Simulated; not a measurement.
Kinetic energies: the exact non-interacting value of the Kohn-Sham orbitals and orbital-free approximations, as 100 (|E| - |E exact|)/|E exact|, negative where the magnitude is too small. Species: Rg [Rn] 5f14 6d10 7s1; Lu2+ [Xe] 4f14 6s1; U74+ [Ar]; Cd [Kr] 4d10 5s2; Lu+ [Xe] 4f14 6s2. Calculated with a radial shooting solver on a logarithmic mesh with Libxc functionals: non-relativistic Kohn-Sham, PBE, spin-polarised, spherical densities, point nucleus. Every spin shell is full or empty, so the densities are truly spherical. Functionals are evaluated on that one density, not self-consistently.

functional            Rg     Lu2+     U74+       Cd      Lu+
exact (hartree)  40074.9  13851.1  19090.8  5464.79  13851.6
Thomas-Fermi       -4.14    -4.86    -6.74    -5.35    -4.86
TF + vW           +27.55   +32.04   +39.83   +36.76   +32.04
TF + vW/9          -0.62    -0.76    -1.56    -0.67    -0.76
TF + vW/5          +2.20    +2.52    +2.57    +3.07    +2.52
LC94               +0.04    -0.04    -0.83    +0.08    -0.05
Perdew 92          -0.61    -0.75    -1.55    -0.66    -0.75
Thakkar            -0.86    -0.80    -1.34    -0.55    -0.80
Ernzerhof          -0.45    -0.54    -1.13    -0.39    -0.54

Timing: 5 timed runs behind this needed 0.12 to 0.39 s of wall time each (median 0.3 s), on one thread (processor not recorded).
